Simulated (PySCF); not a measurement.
Species: germane, GeH₄.
Z-matrix (Å and degrees, GFN2-xTB geometry), rows numbered from 1:
```
Ge
H   1  1.4826
H   1  1.4825  2  109.44
H   1  1.4827  2  109.42  3  -119.96
H   1  1.4824  2  109.53  3   119.98
```

The closed-shell ground state was solved at several levels (PySCF, density fitting, gas phase). Relativistic effects, spin–orbit coupling among them, are left out although an element past zinc is present. The dipole stays under 0.02 D at every level.

```
                       level  basis functions  HOMO (eV)  LUMO (eV)  gap (eV)
             B3LYP/def2-SVPD               70      -9.53       0.05      9.58
B3LYP/pcJ-1 (pcSseg-1 on Ge)               81      -9.62       1.37     10.99
              PBE0/def2-SVPD               70      -9.74       0.35     10.09
```

Q: Estimate the row for PBE0/pcSseg-1, a basis of 61 functions; the other rows only guide the guess.

A: HOMO -9.83 eV, LUMO 1.68 eV, gap 11.51 eV.

Q: Over all these levels, which gives the widest orbital gap and which the narrowest?

A: PBE0/pcSseg-1 (global hybrid, 25 % exact exchange) has the widest, 11.51 eV, and B3LYP/def2-SVPD (global hybrid, 20 % exact exchange) the narrowest, 9.58 eV. Functional and basis both differ between the two, so the spread mixes both effects.

Time and hardware: 4 timed runs behind this (inputs of 5 atoms) took 2.2 to 3.8 s of wall time each, on one thread of Arm Neoverse N1 (where recorded). For example: TDDFT B3LYP/def2-SVPD, 2.2 s; TDDFT PBE0/def2-SVPD, 2.8 s; PBE0/pcSseg-1 NMR shielding, 3.8 s. Each time covers all that its run computed. Some hosts were shared with other jobs.
